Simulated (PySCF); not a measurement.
Isomers of C7H8 side by side.

PySCF, wB97X-D/def2-SVPD, density fitting, gas phase; each molecule at its own GFN2-xTB geometry, one conformer. Singlet excitations by full TDDFT with frozen cores and triplets by Tamm–Dancoff TDDFT. 

Torsions of the conformers computed, which needn't be the lowest (atom-mapped SMILES):
- `[CH:1]#[C:2][C:3](=[CH2:4])[CH2:5][CH:6]=[CH2:7]`: C2–C3–C5–C6 68°, C3–C5–C6–C7 120°
- `[CH:1]#[C:2][CH2:3][C:4](=[CH2:5])[CH:6]=[CH2:7]`: C2–C3–C4–C5 111°, C3–C4–C6–C7 3°

Reference: `C#CC(=C)CC=C`, with HOMO energy -8.86 eV, LUMO energy 0.87 eV, lowest singlet excitation 5.66 eV, lowest triplet excitation 3.63 eV, mean polarisability 83.9 au and dipole moment 0.30 D.

Changes against it:

```json
{"molecule": "C#CCC(=C)C=C", "Δ electronic energy (kcal/mol)": "-1.2", "Δ HOMO energy (eV)": "+0.19", "Δ LUMO energy (eV)": "-0.06", "Δ lowest singlet excitation (eV)": "+0.21", "Δ lowest triplet excitation (eV)": "-0.24", "Δ mean polarisability (au)": "-0.4", "Δ dipole moment (D)": "+0.20"}
{"molecule": "C#CC(C)=C=CC", "Δ electronic energy (kcal/mol)": "+5.5", "Δ HOMO energy (eV)": "+0.34", "Δ LUMO energy (eV)": "+0.39", "Δ lowest singlet excitation (eV)": "-0.16", "Δ lowest triplet excitation (eV)": "+0.20", "Δ mean polarisability (au)": "+5.7", "Δ dipole moment (D)": "+0.71"}
```

Rows whose labels were lost:

```json
{"row": "P", "Δ electronic energy (kcal/mol)": "-81.1", "Δ HOMO energy (eV)": "+0.12", "Δ LUMO energy (eV)": "+0.69", "Δ lowest singlet excitation (eV)": "-0.17", "Δ lowest triplet excitation (eV)": "+0.63", "Δ mean polarisability (au)": "-5.0", "Δ dipole moment (D)": "+0.09"}
{"row": "Q", "Δ electronic energy (kcal/mol)": "-45.4", "Δ HOMO energy (eV)": "+0.96", "Δ LUMO energy (eV)": "-0.99", "Δ lowest singlet excitation (eV)": "-2.33", "Δ lowest triplet excitation (eV)": "-1.38", "Δ mean polarisability (au)": "-1.8", "Δ dipole moment (D)": "+0.48"}
```

Which row belongs to which of `C=C1C=CC=C1C` and `Cc1ccccc1`?

P = `Cc1ccccc1` and Q = `C=C1C=CC=C1C`. P and Q are told apart most clearly by the electronic energy (-81.1 against -45.4 kcal/mol).

Which row has the smallest HOMO–LUMO gap and which the largest, and does the HOMO or the LUMO shift more there?

Smallest, counted from the reference: Q, -1.95 eV (HOMO +0.96, LUMO -0.99), the larger shift being that of neither alone. Largest: P, +0.57 eV (HOMO +0.12, LUMO +0.69), the larger shift being that of the LUMO.

The pairwise dispersion term of wB97X-D wasn't added to the energies; at a given geometry it leaves orbitals and properties as they are.

Run times: 5 timed runs behind this (TDDFT wB97X-D/def2-SVPD; inputs of 15 atoms) took 33 to 65 s of wall time each (median 40 s), on one thread of Arm Neoverse V1 (where recorded). Some hosts were shared with other jobs.
